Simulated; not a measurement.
The numbers below are computed, except where a source is named.
Po9+, configuration [Xe] 4f14 5d7. Level of theory: scalar-relativistic Kohn-Sham, LB94 model potential, spin-polarised, spherical densities, finite nucleus; open shells are filled with parallel spins first (spin-orbit coupling, left out, can overturn this in heavy ions); Fermi nuclear charge, rms radius 5.5628 fm (a radial shooting solver on a logarithmic mesh with Libxc functionals).

Unscreened Slater integrals over Kohn-Sham orbitals (hartree). They are taken over the spin-up orbitals. Empty in this configuration: 6s.

F0(5d,5d): 0.83859
F2(5d,5d): 0.44878
F4(5d,5d): 0.30532
F0(5d,5p): 0.90687
F2(5d,5p): 0.47330
G1(5d,5p): 0.58576
G3(5d,5p): 0.36884
F0(5d,5s): 0.94420
G2(5d,5s): 0.40611
F0(5d,6s): 0.64189
G2(5d,6s): 0.13009
F0(5p,5p): 1.0015
F2(5p,5p): 0.54156
F0(5p,5s): 1.0570
G1(5p,5s): 0.70606
F0(5p,6s): 0.66626
G1(5p,6s): 0.067489
F0(5s,5s): 1.1269
F0(5s,6s): 0.68002
G0(5s,6s): 0.041511
F0(6s,6s): 0.55943

Derived for the open shells (J is the average intra-shell exchange parameter used in DFT+U). 5d: Racah B = F2/49 - 5 F4/441 = 0.005697 hartree, C = 35 F4/441 = 0.02423 hartree, C/B = 4.25, F4/F2 = 0.680, J = (F2 + F4)/14 = 0.05386 hartree.

The calculation behind this took 0.23 s of wall time on one thread (processor not recorded).
